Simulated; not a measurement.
Worked example: Si(CH3)(SiH3)F2 + B(CH3)2(SiH3) → Si(CH3)(SiH3)2F + B(CH3)2F

Species: Si(CH3)(SiH3)F2, singlet; B(CH3)2(SiH3), singlet; Si(CH3)(SiH3)2F, singlet; B(CH3)2F, singlet. The partners trade F for SiH3: Si–F and B–SiH3 bonds give way to Si–SiH3 and B–F.

Shapes, held fixed at every level: PBE0-D4/def2-TZVP. Programs: an electronic-structure code. Electronic energies: no zero-point or thermal term.

At CCSD(T)/CBS estimate; 1 Eh = 2625.50 kJ/mol:

| species | energy (Eh) |
| --- | --- |
| Si(CH3)(SiH3)F2 | -819.551807 |
| B(CH3)2(SiH3) | -395.385824 |
| Si(CH3)(SiH3)2F | -1010.559452 |
| B(CH3)2F | -204.384010 |

Question: Work out ΔE of the reaction at this level.

Answer: 
1. Products less reactants: (-1010.559452) + (-204.384010) − [(-819.551807) + (-395.385824)] = -0.005831 Eh = -15.3 kJ/mol.

Other levels give -26.1 (PBE0-D4/def2-TZVPP) to -14.3 kJ/mol (HF/def2-TZVPP). No measured value is set beside it here. The CBS estimate extrapolates MP2 from def2-TZVPP and def2-QZVPP and adds CCSD(T) − MP2 in the triple-zeta set, cores frozen.

Run times: 19 of the runs behind this (inputs of 10 to 14 atoms) took 1.4 s to 2.8 min of wall time each (median 5.5 s), on 2 to 4 threads of various AMD EPYC and Arm Neoverse processors, plus one NVIDIA H100 GPU for 4 of the runs. The hosts and some GPUs were shared, so the times are rough. The program was a development build.
